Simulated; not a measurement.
The numbers below are computed, except where a source is named.
Task: All-electron atom: neutral bohrium in [Rn] 5f13 6d6.5 7s1.5 (fractional occupations, a model configuration). Level of theory: scalar-relativistic Kohn-Sham, PBE, spin-polarised, spherical densities, point nucleus; open shells are filled with parallel spins first (spin-orbit coupling, left out, can overturn this in heavy ions) (a radial shooting solver on a logarithmic mesh with Libxc functionals). Some entries of the table are withheld. Estimate them.

orbital,occ.,eigenvalue (eV),<r^2> (bohr^2)
1s up,1,-170801.2,0.0001632
1s down,1,-170801.2,0.0001632
2s up,1,-34012.04,0.002392
2s down,1,-34011.95,0.002391
2p up,3,-26212.27,0.002397
2p down,3,-26212.18,0.002397
3s up,1,-8993.184,0.01549
3s down,1,-8992.936,0.01549
3p up,3,-6900.845,0.01808
3p down,3,-6900.572,0.01808
3d up,5,-5534.248,0.01533
3d down,5,-5533.993,0.01533
4s up,1,-2500.619,0.06954
4s down,1,-2500.405,0.06955
4p up,3,-1823.703,0.08631
4p down,3,-1823.525,0.08630
4d up,5,-1302.996,0.09307
4d down,5,-1302.789,0.09306
4f up,7,-801.1810,0.08546
4f down,7,-800.8980,0.08544
5s up,1,-618.5170,0.2739
5s down,1,-617.7504,0.2738
5p up,3,-396.9909,0.3632
5p down,3,-396.1058,0.3631
5d up,5,-211.6960,0.4744
5d down,5,-210.7555,0.4740
6s up,1,-101.9874,1.209
6s down,1,-100.6824,1.202
6p up,3,-46.2932,(1)
6p down,3,-44.4745,(2)
5f up,7,-41.3018,(3)
5f down,6,-40.1944,(4)
7s up,1,-8.0286,8.811
7s down,0.5,-6.2218,9.791
6d up,5,(5),5.238
6d down,1.5,(6),5.836

Result: 
(1) 6p up <r^2> (bohr^2): 1.945
(2) 6p down <r^2> (bohr^2): 1.925
(3) 5f up <r^2> (bohr^2): 0.7878
(4) 5f down <r^2> (bohr^2): 0.7811
(5) 6d up eigenvalue (eV): -5.6465
(6) 6d down eigenvalue (eV): -3.5108

Cost: the run behind this needed 0.43 s (wall time) on one thread (processor not recorded).
